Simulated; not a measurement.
A set of 12 reactions (atomization), with CCSD(T)/CBS values in kJ/mol:

```tsv
reaction	ΔE
`O[SiH](F)N[SiH2]F` → 2 F• + 5 H• + N• + O• + 2 Si•	4261.5
`CB[Si](F)(F)F` → B• + C• + 3 F• + 4 H• + Si•	4104.6
`C=CC(C)(F)Cl` → 4 C• + Cl• + F• + 6 H•	4796.6
`[F][SnH]([Cl])[Br]` → Br• + Cl• + F• + H• + Sn•	1365.4
`N=[C](N)[InH2]` → C• + 5 H• + In• + 2 N•	2845.0
`[AlH2][SiH2][SiH]1C[SiH2]1` → Al• + C• + 9 H• + 3 Si•	4212.2
`[OH][In][F]`• → F• + H• + In• + O•	1156.4
`C[N]1[CH2][GeH2]1` → 2 C• + Ge• + 7 H• + N•	3753.3
`[NH2][Zn][O][SiH3]` → 5 H• + N• + O• + Si• + Zn (atom)	2761.9
`O[SiH2]/C=C/[SeH]` → 2 C• + 6 H• + O• + Se• + Si•	4009.4
`B[S][GaH][Cl]` → B• + Cl• + Ga• + 3 H• + S•	2117.8
`[NH2][Sn]([F])([F])[F]` → 3 F• + 2 H• + N• + Sn•	2390.7
```

Calculated with an electronic-structure code (gas phase, PBE0-D4/def2-TZVP geometries, no zero-point term in ΔE). CCSD(T)/CBS adds triple-zeta CCSD(T) − MP2 to the extrapolated MP2 energy (def2 sets, frozen cores). This one scheme is used for every species, atoms too. DFT in def2-TZVPP. B3LYP here is the variant with VWN-RPA as its local correlation; programs differ in this. No spin–orbit coupling; open shells (•) take unrestricted orbitals. Spin–orbit coupling would lower the free atoms: a little for Al, B, C, Cl, F, O, S, Si; clearly for Br, Ga, Ge, Se; strongly for In, Sn. def2 core potentials past Kr. Bonds to Br, Ga, Ge, In, Se, Sn, Zn are less sure, by a few kJ/mol each and by 10 to 20 or more in all where they break to atoms, as the def2 sets lack core-valence functions. Scalar relativity is left out up to krypton. Each species was taken in one conformer, which may not be the lowest. Close contacts that the SMILES don't draw, and that count in the energies: H···Al 1.99 Å in `[AlH2][SiH2][SiH]1C[SiH2]1`.

**Question.** Give the mean, mean absolute and largest difference (level minus CCSD(T)/CBS, kJ/mol) for: PBE-D4, PBE0-D4, ωB97X-V, ωB97M-V, r2SCAN, PBE0, B3LYP, HF/def2-TZVPP, CCSD(T)/def2-TZVPP, HF/def2-QZVPP, MP2/def2-QZVPP, SCS-MP2/def2-QZVPP, HF/CBS(def2), MP2/CBS(def2). (An estimate is asked.)

**Answer.** Computed: 
```json
{"level": "PBE-D4", "mean": "38.9", "mean absolute": "45.5", "largest": "147.1"}
{"level": "PBE0-D4", "mean": "-26.4", "mean absolute": "37.4", "largest": "-94.4"}
{"level": "ωB97X-V", "mean": "4.3", "mean absolute": "14.2", "largest": "36.0"}
{"level": "ωB97M-V", "mean": "-7.4", "mean absolute": "16.9", "largest": "-40.1"}
{"level": "r2SCAN", "mean": "-7.6", "mean absolute": "19.2", "largest": "-47.7"}
{"level": "PBE0", "mean": "-43.4", "mean absolute": "48.0", "largest": "-115.0"}
{"level": "B3LYP", "mean": "-58.3", "mean absolute": "58.3", "largest": "-90.6"}
{"level": "HF/def2-TZVPP", "mean": "-914.3", "mean absolute": "914.3", "largest": "-1276.9"}
{"level": "CCSD(T)/def2-TZVPP", "mean": "-96.1", "mean absolute": "96.1", "largest": "-140.6"}
{"level": "HF/def2-QZVPP", "mean": "-905.6", "mean absolute": "905.6", "largest": "-1273.1"}
{"level": "MP2/def2-QZVPP", "mean": "21.6", "mean absolute": "35.8", "largest": "78.5"}
{"level": "SCS-MP2/def2-QZVPP", "mean": "7.1", "mean absolute": "15.7", "largest": "38.3"}
{"level": "HF/CBS(def2)", "mean": "-904.4", "mean absolute": "904.4", "largest": "-1272.5"}
{"level": "MP2/CBS(def2)", "mean": "59.6", "mean absolute": "62.7", "largest": "119.6"}
```

The largest T1 diagnostic in the set is 0.021, for `[OH][In][F]`• (customary mark 0.045).

CCSD(T)/CBS is a level of theory with its own doubt, and the functionals carry their triple-zeta basis error, so these figures describe this set and don't rank the functionals.

Wall times of runs on species here (4 to 14 atoms): PBE-D4/def2-TZVPP single point (12 runs), 1.4 to 5.5 s each on 2 to 4 threads, plus one NVIDIA H100 GPU for one of the runs; wB97X-V/def2-TZVPP single point (12 runs), 3.6 to 18 s each on 2 to 4 threads, plus one NVIDIA H100 GPU for one of the runs; B97M-V/def2-TZVPP single point (8 runs), 3.3 to 16 s each on 2 to 4 threads, plus one NVIDIA H100 GPU for one of the runs; wB97M-V/def2-TZVPP single point (12 runs), 4.6 to 25 s each on 2 to 4 threads, plus one NVIDIA H100 GPU for one of the runs; PBE0-D4/def2-TZVP relaxation (12 runs), 12 s to 2.1 min each on 2 to 4 threads, plus one NVIDIA H100 GPU for one of the runs; CCSD(T)/def2-TZVPP single point (11 runs), 3 s to 8.7 min each on 2 to 4 threads, plus one NVIDIA H100 GPU for 2 of the runs. They ran on various AMD EPYC and Arm Neoverse processors (where recorded). Some hosts and some GPUs were shared with other jobs. The program was a development build.
